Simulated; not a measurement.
`C[Se][SiH2]S` + `C1=CC1` → `S[SiH2]C1=CC1` + `C[SeH]`  (formal exchange of groups at the Si–Se bond)

Computed with an electronic-structure code on PBE0-D4/def2-TZVP structures; ΔE is electronic, products minus reactants. CBS: MP2 limit from def2 TZ/QZ plus the TZ coupled-cluster correction, frozen cores. This one scheme is used for every species. DFT in def2-TZVPP. For Se outer-core shells are correlated without core-valence functions, which leaves a few kJ/mol of doubt a bond. Scalar relativity is left out up to krypton. Each species was taken in one conformer, which may not be the lowest.

```
             level  ΔE (kJ/mol)
           PBE0-D4         44.0
               PBE         41.3
            r2SCAN         40.8
SCS-MP2/def2-TZVPP         36.3
   CCSD/def2-TZVPP         36.3
     HF/def2-QZVPP         32.2
    MP2/def2-QZVPP         42.9
    CCSD/CBS(def2)         41.7
```

Task: What does CCSD(T)/CBS give? (An estimate is asked.)

Result: Computed: +42.6 kJ/mol. The listed levels differ from it by 1.4, -1.3, -1.8, -6.3, -6.3, -10.4, 0.3, -0.9 kJ/mol.

Largest T1 diagnostic among the species: 0.011.

The D4 term adds +4.0 kJ/mol with B3LYP and +1.9 kJ/mol with PBE0; it sums over pairs of atoms, weighted by their polarisabilities, and B3LYP, whose exchange is more repulsive, gets the larger term. In def2-TZVPP, CCSD(T) changes the Hartree–Fock value by +4.2 kJ/mol (the triples alone add +0.9 kJ/mol) and MP2 changes it by +7.1 kJ/mol.

B3LYP here is the variant with VWN-RPA as its local correlation; programs differ in this.

CCSD(T)/CBS has its own doubt, a few kJ/mol and more with outer-core shells, so smaller differences from it don't rank the levels.

Wall times of runs on species here (6 to 11 atoms): PBE0-D4/def2-TZVPP single point (4 runs), 0.3 to 4.3 s each; MP2/def2-QZVPP single point (3 runs), 9.5 to 25 s each; PBE0-D4/def2-TZVP relaxation (4 runs), 1.4 to 47 s each; CCSD(T)/def2-TZVPP single point (4 runs), 1.8 s to 2.9 min each; PBE0-D4/def2-TZVP vibrational analysis (2 runs), 9.5 to 43 s each. They ran on 2 to 4 threads of AMD EPYC 9R45 or Arm Neoverse V1 (where recorded). Some hosts were shared, and the program was a development build.
